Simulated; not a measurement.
The numbers below are computed, except where a source is named.
The protactinium ion Pa+, configuration [Rn] 5f2 6f2 (not the ground configuration). Code: a radial shooting solver on a logarithmic mesh with Libxc functionals. Model: scalar-relativistic Kohn-Sham, PBE, spin-polarised, spherical densities, point nucleus; open shells are filled with parallel spins first (spin-orbit coupling, left out, can overturn this in heavy ions).

Local quantities along the radius. ELF = 1/(1 + alpha^2) is the electron localisation function; alpha = (tau - tau_W)/tau_unif compares the Pauli kinetic energy density with that of the uniform gas (summed over spins); r v_xc is r times the local exchange-correlation potential of spin up (hartree bohr). tau is taken from the large components.

| r (bohr) | ELF | alpha | r v_xc |
|---|---|---|---|
| 0.000915 | 1.000 | 0.02013 | -0.1603 |
| 0.001082 | 1.000 | 0.02164 | -0.1719 |
| 0.00128 | 0.999 | 0.02351 | -0.1858 |
| 0.001515 | 0.999 | 0.02587 | -0.2021 |
| 0.001792 | 0.999 | 0.02888 | -0.2209 |
| 0.002119 | 0.999 | 0.03278 | -0.2421 |
| 0.002507 | 0.999 | 0.03793 | -0.2657 |
| 0.002966 | 0.998 | 0.04487 | -0.2915 |
| 0.003508 | 0.997 | 0.05444 | -0.3191 |
| 0.00415 | 0.995 | 0.06799 | -0.3482 |
| 0.00491 | 0.992 | 0.08776 | -0.3780 |
| 0.005808 | 0.986 | 0.1175 | -0.4076 |
| 0.00687 | 0.974 | 0.1638 | -0.4358 |
| 0.008062 | 0.948 | 0.2333 | -0.4602 |
| 0.009537 | 0.890 | 0.3507 | -0.4823 |
| 0.01128 | 0.775 | 0.5390 | -0.5000 |
| 0.01335 | 0.599 | 0.8187 | -0.5139 |
| 0.01579 | 0.429 | 1.155 | -0.5254 |
| 0.01867 | 0.341 | 1.391 | -0.5409 |
| 0.02209 | 0.356 | 1.345 | -0.5782 |
| 0.02613 | 0.465 | 1.072 | -0.6492 |
| 0.03091 | 0.615 | 0.7915 | -0.7364 |
| 0.03657 | 0.719 | 0.6245 | -0.8156 |
| 0.04326 | 0.742 | 0.5899 | -0.8720 |
| 0.05117 | 0.669 | 0.7040 | -0.8984 |
| 0.06053 | 0.501 | 0.9972 | -0.8985 |
| 0.07161 | 0.363 | 1.325 | -0.8978 |
| 0.08471 | 0.385 | 1.265 | -0.9594 |
| 0.1002 | 0.549 | 0.9066 | -1.093 |
| 0.1185 | 0.688 | 0.6737 | -1.207 |
| 0.1402 | 0.686 | 0.6768 | -1.243 |
| 0.1659 | 0.505 | 0.9891 | -1.196 |
| 0.1962 | 0.312 | 1.484 | -1.131 |
| 0.2321 | 0.383 | 1.270 | -1.234 |
| 0.2746 | 0.617 | 0.7876 | -1.417 |
| 0.3248 | 0.717 | 0.6279 | -1.512 |
| 0.3842 | 0.646 | 0.7404 | -1.462 |
| 0.4545 | 0.427 | 1.158 | -1.313 |
| 0.5376 | 0.313 | 1.481 | -1.207 |
| 0.636 | 0.476 | 1.050 | -1.286 |
| 0.7523 | 0.645 | 0.7422 | -1.360 |
| 0.89 | 0.599 | 0.8187 | -1.327 |
| 1.053 | 0.435 | 1.140 | -1.232 |
| 1.245 | 0.370 | 1.304 | -1.172 |
| 1.473 | 0.488 | 1.023 | -1.177 |
| 1.729 | 0.631 | 0.7641 | -1.163 |
| 2.045 | 0.652 | 0.7305 | -1.071 |
| 2.419 | 0.489 | 1.022 | -0.8904 |
| 2.862 | 0.153 | 2.354 | -0.7109 |
| 3.385 | 0.015 | 8.118 | -0.6361 |
| 4.005 | 0.009 | 10.79 | -0.1868 |
| 4.737 | 0.026 | 6.166 | -0.7123 |
| 5.604 | 0.049 | 4.417 | -0.7914 |
| 6.629 | 0.063 | 3.866 | -0.8938 |
| 7.841 | 0.054 | 4.169 | -0.8292 |
| 9.276 | 0.030 | 5.643 | -0.6278 |
| 10.97 | 0.011 | 9.373 | -0.5291 |
| 12.98 | 0.003 | 19.34 | -0.4697 |
| 15.35 | 0.000 | 52.80 | -0.3336 |
| 18.16 | 0.000 | 201.8 | -0.1789 |

On this mesh the ELF has minima near r = 0.019, 0.072, 0.20, 0.54, 1.2, 4.0 bohr, which separate the shells, and maxima near 0.043 (0.74), 0.12 (0.69), 0.32 (0.72), 0.75 (0.64), 2.0 (0.65).

Timing: the run behind this took 0.51 s of wall time on one thread (processor not recorded).
